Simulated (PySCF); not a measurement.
**Finite-field polarisability of Sn²⁺ (tin, charge +2)**

[Kr] 4d10 5s2, closed-shell 1S. Computed with PySCF 2.14 in def2-TZVPPD with the def2 core potential (28 electrons), with scalar relativity through the core potential. Frozen: 4s2 4p6 4d10. Energy changes in a uniform field (μhartree):

```
axis  F (au)        HF       MP2      CCSD   CCSD(T)
   x  0.0033   -97.094   -94.280   -92.527   -92.527
   x  0.0066  -388.394  -377.143  -370.140  -370.140
```

Problem. Derive α along x at CCSD(T) from the two fields.

Solution. With ΔE = −αF²/2 − γF⁴/24, α = −(16 ΔE(F) − ΔE(2F))/(6F²) = 16.99 bohr³.

Problem. And the mean polarisability at each level?

Solution. HF 17.83, MP2 17.31, CCSD 16.99, CCSD(T) 16.99 bohr³.
